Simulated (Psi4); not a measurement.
H$_{4}$Cl$_{3}$GeNSi, singlet, at a GFN2-xTB geometry.

Input for Psi4:
```
memory 2 GB

molecule {
0 1
Si   -1.99607689   -1.08755030    0.11279053
N    -3.23165845    0.08931454    0.17708523
Ge    0.24183019   -0.06336893   -0.00914823
Cl    1.81775025   -1.19937123   -0.96989592
Cl    0.22826952    1.81860533   -1.11374795
Cl    1.11957954    0.50014858    1.89804325
H    -2.02385882   -1.84097544    1.35927699
H    -2.15230476   -1.84293100   -1.12343991
H    -3.42306471    0.66547038   -0.62889039
H    -3.38784085    0.61723909    1.02234326
}

set {
  basis def2-sv(p)
}

energy('cam-b3lyp')
print_variables()
```

Q: Estimate the number of basis functions that Psi4 with CAM-B3LYP/def2-SV(P) returns for this input.

A: 126

Q: Give the total energy at the level CAM-B3LYP/def2-SV(P).

A: -3803.7064 Eh

Q: What is the computed nuclear repulsion energy (CAM-B3LYP/def2-SV(P))?

A: 900.2295 Eh

Q: What is the computed dipole moment (CAM-B3LYP/def2-SV(P))?

A: 4.41 D
